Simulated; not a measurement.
Trial structure: H8O2Si3 (intended: SMILES O[SiH2][SiH2]O[SiH3]), H6 moved onto Si3.

```xyz
13

O      3.4364     0.3530    -0.9713
Si     2.3380    -0.0355     0.2887
Si     0.2460     0.0821    -0.4818
O     -0.8432    -0.3079     0.7910
Si    -2.4195    -0.1911     0.1128
H      0.6887     0.4922     0.8587
H      2.5045     0.9145     1.3989
H      2.6038    -1.4001     0.7671
H      0.0999    -0.8746    -1.5907
H      0.0006     1.4513    -0.9630
H     -2.5724    -1.1493    -0.9941
H     -2.6708     1.1784    -0.3647
H     -3.4119    -0.5131     1.1486
```
Charge 0, spin multiplicity 1.

### Question
Does this structure survive relaxation with PBE0/def2-TZVP, restricted, and what comes out?

### Answer
After 64 energy evaluations the energy has fallen by 6.84 eV and it rearranges, SMILES [SiH3]O[SiH2]O[SiH3]. Against the start: No longer counted as bonds: Si2–Si3 (2.23 → 3.13 Å), Si3–H6 (1.47 → 3.91 Å). Newly counted as bonds: O1–Si3 (3.24 → 1.63 Å), Si2–H6 (1.82 → 1.48 Å). The end point (C2): minimum.

Final geometry:
```xyz
13

O      1.2700     0.5412     0.0674
Si     2.3147    -0.0742     1.1673
Si     0.3075     0.2631    -1.2139
O     -1.1074    -0.3914    -0.7503
Si    -2.5885    -0.1583    -0.0930
H      1.5843    -0.4187     2.4131
H      3.3439     0.9514     1.4645
H      2.9692    -1.2952     0.6280
H      0.9626    -0.7030    -2.1254
H      0.0584     1.5673    -1.8700
H     -3.5326    -1.1218    -0.7090
H     -3.0529     1.2303    -0.3506
H     -2.5290    -0.3908     1.3721
```

The intended structure (SMILES O[SiH2][SiH2]O[SiH3]) lies 1.38 eV higher at this level. Bonds are judged by distance (1.2 times the sum of covalent radii, 1.32 for bridging hydrogen, 1.5 where pieces are held stiffly; atoms across a flat four-ring of two O, N, S or halogen bridges, and doubly bridged s-block atoms, are not joined).
